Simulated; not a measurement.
Q: Charge is removed step by step from the 5s1/2 level of Au2+, starting from [Xe] 4f14 5d9. Calculated with a radial shooting solver on a logarithmic mesh with Libxc functionals: Dirac Kohn-Sham, LDA (Slater exchange, Perdew-Wang correlation), spin-unpolarised, spherical densities, point nucleus; open shells fill j = l - 1/2 first. At the starting occupation the eigenvalue is -130.06 eV. Estimate the energy to remove one whole electron from this level, the eigenvalue at the end, and how far E(n) bends from a straight line.

A: Delta-SCF 138.68 eV; final eigenvalue -147.54 eV; the deviation from the straight line is -2.186 eV at 0.5 electron removed, the largest on the grid computed. Slater's transition state (half an electron removed) gives 138.62 eV. Integrating minus the eigenvalue over the occupation (Janak's theorem) gives 138.68 eV. The mean slope of the eigenvalue, de/dn, is 17.5 eV per electron.

Run times: 5 timed runs behind this took 0.19 to 0.2 s of wall time each (median 0.19 s), on one thread (processor not recorded).
